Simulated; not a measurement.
`[CH3][GaH][CH2]Br` + `CC` → `C[CH2][GaH][CH3]` + `CBr`  (formal exchange of groups at a Ga–C bond)

Calculated with an electronic-structure code (gas phase, PBE0-D4/def2-TZVP geometries, no zero-point term in ΔE). CBS: MP2 limit from def2 TZ/QZ plus the TZ coupled-cluster correction, frozen cores. This one scheme is used for every species. Functionals use def2-TZVPP. B3LYP here is the variant with VWN-RPA as its local correlation; programs differ in this. For Br, Ga outer-core shells are correlated without core-valence functions, which leaves a few kJ/mol of doubt a bond. Scalar relativity is left out up to krypton. One conformer a species, not always the lowest. Close contacts that the SMILES don't draw, and that count in the energies: Br···Ga 2.83 Å in `[CH3][GaH][CH2]Br`.

`[CH3][GaH][CH2]Br`:

Z-matrix (Å, degrees):
```
C
Ga 1 1.962
H 1 1.091 2 111.5
H 1 1.091 2 111.1 3 121.8
H 1 1.094 2 109.5 3 -118.9
C 2 1.984 1 118.1 3 -141.8
Br 2 2.833 1 108.9 3 -94.1
H 2 1.567 1 125.5 3 35.3
H 6 1.087 2 119.3 1 -19.9
H 6 1.086 2 119.5 1 -162.4
```

`CC`:

```xyz
8

C     0.089   -0.246   -0.713
C    -0.089    0.246    0.713
H     0.440    0.553   -1.370
H     0.818   -1.058   -0.766
H    -0.850   -0.622   -1.126
H    -0.440   -0.553    1.370
H    -0.818    1.058    0.766
H     0.850    0.621    1.126
```

`C[CH2][GaH][CH3]`:

```xyz
13

C    -1.042   -1.435    0.108
C     0.468   -1.281    0.233
Ga    1.165    0.561    0.033
C    -0.030    2.092   -0.309
H    -1.404   -1.098   -0.867
H    -1.362   -2.475    0.228
H    -1.573   -0.847    0.861
H     0.819   -1.655    1.203
H     0.986   -1.904   -0.506
H     2.720    0.815    0.151
H    -1.080    1.804   -0.367
H     0.248    2.582   -1.247
H     0.083    2.841    0.480
```

`CBr`:

```xyz
5

C     0.137   -0.096    0.079
Br   -1.295    0.905   -0.747
H     1.057    0.136   -0.450
H    -0.101   -1.152   -0.003
H     0.201    0.208    1.120
```

```csv
level,ΔE (kcal/mol)
B3LYP-D4,4.5
ωB97X-V,4.3
ωB97M-V,4.7
PBE0,4.6
CCSD/def2-TZVPP,4.8
CCSD(T)/def2-TZVPP,5.2
SCS-MP2/def2-QZVPP,4.9
CCSD/CBS(def2),4.9
```

(1) What does CCSD(T)/CBS give? (An estimate is asked.)

Largest T1 diagnostic among the species: 0.011.

## Answers

(1) The calculation gave: +5.3 kcal/mol. The listed levels differ from it by -0.8, -1.0, -0.6, -0.7, -0.5, -0.1, -0.4, -0.4 kcal/mol.

In def2-TZVPP, CCSD(T) changes the Hartree–Fock value by +1.0 kcal/mol (the triples alone add +0.4 kcal/mol) and MP2 changes it by +1.1 kcal/mol.

CCSD(T)/CBS has its own doubt, a few kJ/mol and more with outer-core shells, so smaller differences from it don't rank the levels.

Wall times of runs on species here (5 to 13 atoms): PBE0-D4/def2-TZVPP single point (4 runs), 0.65 to 4.7 s each on 2 to 4 threads; B97M-V/def2-TZVPP single point (3 runs), 1.8 to 8.5 s each on 2 to 4 threads; wB97M-V/def2-TZVPP single point (4 runs), 3.8 to 18 s each on 2 to 4 threads; MP2/def2-QZVPP single point (3 runs), 9.5 to 45 s each on 2 to 4 threads; PBE0-D4/def2-TZVP vibrational analysis (3 runs), 20 s to 2.6 min each on 2 to 4 threads; CCSD(T)/def2-QZVPP single point, 4.8 min on 2 threads. The processor was Arm Neoverse V1 (where recorded). Some hosts were shared, so the times are rough. The program was a development build.
